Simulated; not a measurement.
Reactions of ClFGaHS, SMILES `[F][Ga]([SH])[Cl]`.

Computed with an electronic-structure code on PBE0-D4/def2-TZVP structures; ΔE is electronic, products minus reactants. CBS: MP2 limit from def2 TZ/QZ plus the TZ coupled-cluster correction, frozen cores. This one scheme is used for every species, atoms too. DFT in def2-TZVPP. No spin–orbit coupling; open shells (•) take unrestricted orbitals. Spin–orbit coupling would lower the free atoms: a little for Cl, F, S; clearly for Ga. Bonds to Br, Ga, Se are less sure, by a few kJ/mol each and by 10 to 20 or more in all where they break to atoms, as the def2 sets lack core-valence functions. Scalar relativity is left out up to krypton. Each species was taken in one conformer, which may not be the lowest.

```
                                                                reaction  r2SCAN-D4 (kJ/mol)  ωB97M-V (kJ/mol)  ωB97X-V (kJ/mol)  CCSD(T)/def2-SVP (kJ/mol)
`[F][Ga]([SH])[Cl]` + `O=C/C=C\O` → `[F][Ga-]1([Cl])[O]C=CC=[O+]1` + H₂S                 -73               -75               -80                        -90
                 `[F][Ga]([SH])[Cl]` + H₂Se → `[F][Ga]([SH])[SeH]` + HCl                   9                11                12                         18
                  `[F][Ga]([SH])[Cl]` + NH₃ → `[NH2][Ga]([F])[Cl]` + H₂S                  53                48                46                         42
                         `[F][Ga]([SH])[Cl]` + H₂ → `[F][GaH][Cl]` + H₂S                  68                60                59                         61
                        `[F][Ga]([SH])[Cl]` + H₂ → `[SH][GaH][Cl]` + H–F                  65                57                61                         72
                   `[F][Ga]([SH])[Cl]` + HBr → `[F][Ga]([Cl])[Br]` + H₂S                 -27               -29               -30                        -28
                          `[F][Ga]([SH])[Cl]` → Cl• + F• + Ga• + H• + S•                1528              1509              1522                       1404
                    `[F][Ga]([SH])[Cl]` + H–F → `[F][Ga]([F])[SH]` + HCl                  33                34                31                         23
                  `[F][Ga]([SH])[Cl]` + HCl → `[SH][Ga]([Cl])[Cl]` + H–F                 -30               -32               -29                        -20
   `[F][Ga]([SH])[Cl]` + `COB(Cl)OC` → `C[O][Ga]([F])[SH]` + `COB(Cl)Cl`                 111               114               111                        113
```

(1) Give the CCSD(T)/CBS values in the same order. (Best estimate.)

Largest T1 diagnostic: 0.018, for `O=C/C=C\O`.

Answers

(1) The program gave: -78, 5, 46, 65, 53, -27, 1518, 39, -38, 109 kJ/mol.

Wall-clock times of runs on species here (2 to 12 atoms): PBE0-D4/def2-TZVPP single point (20 runs), 0.05 to 9.5 s each on 2 to 4 threads, plus one NVIDIA H100 GPU for one of the runs; CCSD(T)/def2-TZVPP single point (20 runs), 0.1 s to 6 min each on 2 to 4 threads, plus one NVIDIA H100 GPU for 5 of the runs; B97M-V/def2-TZVPP single point (20 runs), 0.15 to 15 s each on 2 to 4 threads, plus one NVIDIA H100 GPU for one of the runs; PBE0-D4/def2-TZVP vibrational analysis (20 runs), 0.15 s to 4.3 min each on 2 to 4 threads, plus one NVIDIA H100 GPU for 3 of the runs. They ran on AMD EPYC 7R13 or Arm Neoverse V2 (where recorded). Some hosts and some GPUs were shared with other jobs. The program was a development build.
